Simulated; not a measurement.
Someone meant to run WB97X/def2-SVP run with an electronic-structure code on F₂La (SMILES [F][La][F]), doublet, geometry from GFN2-xTB (such geometries of metal compounds can be far from the true shape) (the multiplicity is a formal guess) (core potentials on La).

The program was given this input:
Input:
```yaml
crystal:
  periodic: [false, false, false]
  atoms:
    - {symbol: La, position_ang: [0.35119851, 0.23883053, 0.07480380]}
    - {symbol: F, position_ang: [-1.58633943, 0.28362235, -1.33070388]}
    - {symbol: F, position_ang: [-0.63791783, -1.79621569, 0.85694648]}
basis:
  gaussian:
    orbitals: def2-SVP
hamiltonian:
  xc: {name: wB97X}
magnetization: {spin_polarized: true, initial_magnetization: 1}
total_charge: 0.5
```

Output, abridged:

```
Error: invalid value for `total_charge`: a molecule in open space takes a whole number
```

Q: Why isn't this the intended calculation, and what should change?

A: The charge isn't a whole number. The program stops before any SCF cycle: `Error: invalid value for 'total_charge': a molecule in open space takes a whole number`. Mend: a whole number.
```diff
 magnetization: {spin_polarized: true, initial_magnetization: 1}
-total_charge: 0.5
```
The mended run converges to -231.12900 Eh.
